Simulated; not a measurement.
Valence configurations of Am I (all share [Rn]). Calculated with a radial shooting solver on a logarithmic mesh with Libxc functionals: Dirac Kohn-Sham, PBE, spin-unpolarised, spherical densities, point nucleus; open shells fill j = l - 1/2 first. Energies are relative to 5f7 7s2; eigenvalues in eV.

\begin{tabular}{lrrrrrr}
valence & E (eV) & e(5f5/2) & e(5f7/2) & e(6d3/2) & e(7p1/2) & e(7s1/2) \\ \hline
5f7 7s2 & 0.000 & -2.753 & -1.619 & - & - & -3.873 \\
5f6.5 6d0.5 7s2 & 0.370 & -4.343 & -3.161 & -1.871 & - & -4.145 \\
5f6 6d1 7s2 & 1.303 & -5.992 & - & -2.311 & - & -4.373 \\
5f7 6d1 7s1 & 2.502 & -2.169 & -1.041 & -1.123 & - & -3.658 \\
5f7 7s1 7p1 & 2.602 & -3.893 & -2.754 & - & -1.896 & -4.563 \\
5f7 6d1 7p1 & 4.963 & -3.176 & -2.043 & -1.876 & -1.772 & - \\
5f7 7p2 & 5.326 & -4.933 & -3.788 & - & -2.367 & - \\
\end{tabular}

NIST lists [Rn] 5f7 7s2 as the ground configuration; this level of theory agrees among the configurations tried. The energies are those of spherical spin-averaged densities, not of single terms. No valid solution was reached for [Rn] 5f8 7s1; [Rn] 5f8 7p1; [Rn] 5f9.

Cost: 10 timed runs behind this (3 unconverged or failed) lasted 0.27 to 2.8 s of wall time each (median 0.33 s), on one thread (processor not recorded).
